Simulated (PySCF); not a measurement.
**At₂⁺: one state, many levels of theory**

State: ²Πg (doublet), unpaired electrons π ↑. Set-up: At cc-pVDZ-PP with ECP60; scalar-relativistic core potentials (PySCF 2.14). De refers to At⁺ + At in their high-spin ground configurations, without counterpoise correction. The functionals are run spin-unrestricted.

```tsv
Level	Re (Å)	ωe (cm⁻¹)	De (eV)
UHF	2.768	191	0.61
UHF-MP2	2.826	166	2.11
UHF-SCS-MP2	2.829	166	1.94
UHF-CCSD	2.826	168	1.88
UHF-CCSD(T)	2.842	161	2.04
PBE	2.825	165	3.08
r²SCAN	2.806	171	2.69
M06-L	2.856	158	3.12
TPSSh	2.805	171	2.82
PBE0	2.786	178	2.65
B97-3	2.803	173	2.52
```

**Question.** Which functional lies closest to UHF-CCSD(T) in De, which farthest, and by how much do they differ from it?

**Answer.** Closest is B97-3 (-3.9 pm in Re, +7.5 % in ωe, +0.48 eV in De against UHF-CCSD(T) in the same basis), farthest M06-L (+1.4 pm in Re, -1.9 % in ωe, +1.08 eV in De). CCSD(T) converges more slowly with the basis than the functionals do and binds too weakly in this one, so the order can change at the basis-set limit.

**Question.** What does a quarter of exact exchange do here, going from PBE to PBE0?

**Answer.** PBE0 less PBE: -3.9 pm in Re, +7.9 % in ωe, -0.43 eV in De. Exact exchange removes part of the self-interaction that spreads semilocal densities, and in most molecules shortens and stiffens the bond and lowers De.

**Question.** What does the step from GGA to meta-GGA do here, going from PBE to r²SCAN?

**Answer.** r²SCAN less PBE: -1.9 pm in Re, +3.6 % in ωe, -0.39 eV in De. 

Correlated steps freeze 8 core orbitals. Correlated levels converge slowly with the basis: in double zeta they bind strong bonds too weakly, by up to about 1 eV, and carry superposition errors of some tenths. Spin–orbit coupling is left out, which matters for elements this heavy, above all for dissociation energies. Counting both spins, an empty level lies below a filled one in some of these solutions, because spin and occupation are held. The state was picked by a PBE0 search and need not be the measured ground state.
